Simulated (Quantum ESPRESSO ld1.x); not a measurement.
Cf9+, configuration [Hg] 5f7 6p2.

Method: scalar-relativistic Kohn-Sham, revPBE, spin-unpolarised, spherical densities, point nucleus; computed with ld1.x of Quantum ESPRESSO 7.5.

Energy parts (Ry):
total: -65850.114
kinetic: 80000.079
electron-nucleus: -168168.656
Hartree: 23370.168
exchange-correlation: -1051.705

Orbitals (lengths in bohr, moments of r in powers of bohr; r(90%) holds 90 % of the orbital's charge):
orbital	occ.	eigenvalue (Ry)	<r^4>	r(90%)
1s	2	-9994.17	1.378e-07	0.0231
2s	2	-1923.45	0.00001827	0.0813
2p	6	-1558.43	0.00001795	0.0809
3s	2	-502.753	0.0006433	0.197
3p	6	-403.031	0.0008122	0.210
3d	10	-325.576	0.0006330	0.198
4s	2	-140.081	0.01258	0.412
4p	6	-107.629	0.01814	0.453
4d	10	-78.1303	0.02236	0.479
4f	14	-47.9282	0.02325	0.485
5s	2	-39.5437	0.2072	0.827
5p	6	-29.1872	0.3457	0.942
5d	10	-19.1180	0.6366	1.10
5f	7	-9.68600	2.062	1.49
6s	2	-13.2074	3.578	1.69
6p	2	-10.2719	6.685	1.97

The highest occupied level is 5f at -131.78 eV. For comparison, the ionisation energy in NIST's Atomic Spectra Database is 152 eV (theoretical). In exact Kohn-Sham theory the highest level is minus the ionisation energy, but local and semilocal functionals leave it too shallow, through self-interaction and a potential that decays too fast; potentials with the right tail come closer.

Run on one thread of a shared host, so times are rough (Intel(R) Xeon(R) Processor @ 2.60GHz): 0.98 s of CPU time, 1 s wall, 40 iterations on 2149 mesh points.

Beside tabulated values, note that spin-unpolarised runs miss the spin-polarisation part of the exchange energy of open shells, and scalar-relativistic runs lack spin-orbit coupling.
